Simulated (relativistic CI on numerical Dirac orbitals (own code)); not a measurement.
**Forbidden transitions in Lv⁹³⁺**

Computed by Dirac-Coulomb-Breit CI, separate exchange-only KLI orbitals for each configuration, model QED, unscaled Slater integrals (own radial code, finite nucleus).

Configurations in the expansion (outside the closed core [Ne]): 3s2 3p6 3d5, 3s2 3p5 3d6, 3s2 3p4 3d7, 3s 3p6 3d6, 3p6 3d7, 3s2 3p6 3d4 4s, 3s 3p5 3d7, 3s2 3p6 3d4 4p, 3s2 3p6 3d4 4d, 3s2 3p5 3d5 4s, 3s2 3p6 3d4 4f, 3s2 3p6 3d3 4s2, 3s2 3p6 3d3 4s 4d, 3s2 3p6 3d4 5s, 3s2 3p6 3d3 4p2, 3s 3p6 3d4 4s2. Levels of other configurations are missing.

```csv
λ vac (nm),Lower,Upper,Type,A (s⁻¹),log gf
2.0228,3s2 3p6 3d5 4G_7/2 [4],3s2 3p6 3d5 4F_5/2 [27],M1,5.76e+08,-3.67
2.0311,3s2 3p6 3d5 4P_5/2 [2],3s2 3p6 3d5 4P_3/2 [22],M1,8.23e+08,-3.69
2.0336,3s2 3p6 3d5 2G_9/2 [6],3s2 3p6 3d5 2G_7/2 [28],M1,4.43e+08,-3.66
2.0458,3s2 3p6 3d5 4D_3/2 [5],3s2 3p6 3d5 4F_5/2 [27],M1,3.69e+08,-3.86
2.0564,3s2 3p6 3d5 2H_11/2 [3],3s2 3p6 3d5 2H_9/2 [23],M1,4.33e+08,-3.56
2.0651,3s2 3p6 3d5 4G_7/2 [4],3s2 3p6 3d5 2H_9/2 [23],M1,2.68e+08,-3.77
2.0898,3s2 3p6 3d5 4G_7/2 [4],3s2 3p6 3d5 2F_5/2 [21],M1,7.96e+08,-3.50
2.0900,3s2 3p6 3d5 2G_7/2 [8],3s2 3p6 3d5 2G_7/2 [28],M1,4.88e+08,-3.59
2.0924,3s2 3p6 3d5 4P_5/2 [2],3s2 3p6 3d5 4D_7/2 [14],M1,6.29e+08,-3.48
2.0929,3s2 3p6 3d5 2G_9/2 [6],3s2 3p6 3d5 2G_7/2 [24],M1,4.52e+08,-3.62
2.1063,3s2 3p6 3d5 2G_9/2 [6],3s2 3p6 3d5 2H_9/2 [23],M1,1.27e+09,-3.07
2.1075,3s2 3p6 3d5 2D_5/2 [7],3s2 3p6 3d5 2D_3/2 [26],M1,6.87e+08,-3.74
2.1120,3s2 3p6 3d5 4D_3/2 [5],3s2 3p6 3d5 4P_3/2 [22],M1,1.88e+09,-3.30
2.1148,3s2 3p6 3d5 4D_3/2 [5],3s2 3p6 3d5 4D_1/2 [20],M1,2.16e+09,-3.54
2.1180,3s2 3p6 3d5 2D_5/2 [1],3s2 3p6 3d5 4D_3/2 [5],M1,2.02e+09,-3.27
2.1203,3s2 3p6 3d5 2G_7/2 [8],3s2 3p6 3d5 4F_5/2 [27],M1,9.19e+08,-3.43
2.1387,3s2 3p6 3d5 2H_11/2 [3],3s2 3p6 3d5 4G_9/2 [16],M1,5.65e+08,-3.41
2.1412,3s2 3p6 3d5 2H_11/2 [3],3s2 3p6 3d5 2I_13/2 [15],M1,3.10e+08,-3.52
2.1432,3s2 3p6 3d5 2D_5/2 [1],3s2 3p6 3d5 4G_7/2 [4],M1,9.74e+08,-3.27
2.1446,3s2 3p6 3d5 4P_5/2 [2],3s2 3p6 3d5 6S_5/2 [11],M1,3.79e+09,-2.80
2.1481,3s2 3p6 3d5 4G_7/2 [4],3s2 3p6 3d5 4G_9/2 [16],M1,9.19e+08,-3.20
2.1523,3s2 3p6 3d5 4G_7/2 [4],3s2 3p6 3d5 4D_7/2 [14],M1,8.90e+08,-3.31
2.1587,3s2 3p6 3d5 2H_11/2 [3],3s2 3p6 3d5 4G_11/2 [13],M1,1.44e+09,-2.92
2.1655,3s2 3p6 3d5 2D_5/2 [7],3s2 3p6 3d5 4P_3/2 [22],M1,6.47e+08,-3.74
2.1679,3s2 3p6 3d5 2D_5/2 [7],3s2 3p6 3d5 2F_5/2 [21],M1,7.82e+08,-3.48
2.1971,3s2 3p6 3d5 2G_9/2 [6],3s2 3p6 3d5 4D_7/2 [14],M1,5.46e+08,-3.50
2.2061,3s2 3p6 3d5 2D_5/2 [1],3s2 3p6 3d5 4P_5/2 [2],M1,2.45e+09,-2.97
2.2138,3s2 3p6 3d5 2G_9/2 [6],3s2 3p6 3d5 4G_11/2 [13],M1,2.41e+08,-3.67
2.2353,3s2 3p6 3d5 2D_5/2 [7],3s2 3p6 3d5 4D_7/2 [14],M1,3.97e+08,-3.62
2.2745,3s2 3p6 3d5 2D_3/2 [10],3s2 3p6 3d5 4F_5/2 [27],M1,6.51e+08,-3.52
```

Terms are leading LS components. Brackets give the number of a level in order of energy, since labels repeat. The list gives strong lines, with weight on those to low levels, among the lowest 200 of 2787 levels, so that lines to higher ones, which can be the strongest, are missing. Levels whose partners in the same complex of configurations lie outside the list can be far off, and so can their lines. Rates are taken at the computed energies, electric ones in the length gauge.

At this charge energies of transitions that change n are usually good to better than 1 %, and those within a shell (Δn = 0) to a few per cent.

LS names give the leading component of a level, which can be under half, so a name can repeat, a term be missing and a line seem to break the LS rules.

The calculation behind this took 2.1 s on one thread (processor not recorded).
